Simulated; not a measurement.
Species: sum formula GeH4Te4, net charge 0, singlet state. SMILES: [TeH][Ge]([TeH])([TeH])[TeH]
Structure (B3LYP-D3(BJ)/def2-TZVP minimum search):
```
Ge
Te 1 2.5873
H 2 1.6643 1 92.28
Te 1 2.5876 2 108.05 3 76.37
H 4 1.6656 1 92.00 2 -177.07
Te 1 2.5885 2 113.17 3 -41.83
H 6 1.6645 1 91.80 2 -66.57
Te 1 2.5907 2 106.24 3 -168.75
H 8 1.6651 1 91.91 2 71.35
```

Wanted: vertical electron affinity (to the doublet state of charge -1; a negative value means that the extra electron is unbound and the number depends on the basis; each state is the SCF solution reached for its spin), in eV. Cores are frozen in the correlated levels unless marked. Open shells are spin-unrestricted. No spin-orbit coupling. The frozen core is the preceding noble-gas configuration, with the filled d and f shells of earlier blocks. In def2 rows, elements after Kr have scalar-relativistic effective core potentials. Anions need diffuse functions: def2-D sets add few. CBS marks a two-point X^-3 extrapolation of the correlation energy; Hartree-Fock from the larger set. The bracket is a focal-point correction in the basis named.

```tsv
level	program	vertical electron affinity (eV)	minus last row
HF/def2-TZVPPD	unnamed code	0.35	-0.85
B3LYP/def2-TZVPD	unnamed code	1.46	0.26
wB97X/def2-TZVPD	unnamed code	1.17	-0.03
B2PLYP/def2-TZVPD	unnamed code	1.28	0.08
RI-MP2/CBS(def2-TZVPPD,def2-QZVPPD)	unnamed code	1.23	0.03
SCS-MP2/def2-TZVPPD	unnamed code	0.97	-0.23
CCSD/def2-SVPD	unnamed code	0.95	-0.25
CCSD/def2-TZVPPD	unnamed code	1.00	-0.20
CCSD(T)/def2-SVPD	unnamed code	1.03	-0.17
RI-MP2/CBS(def2-TZVPPD,def2-QZVPPD)+[CCSD(T)-MP2]/def2-TZVPPD	unnamed code	1.20	0.00
```
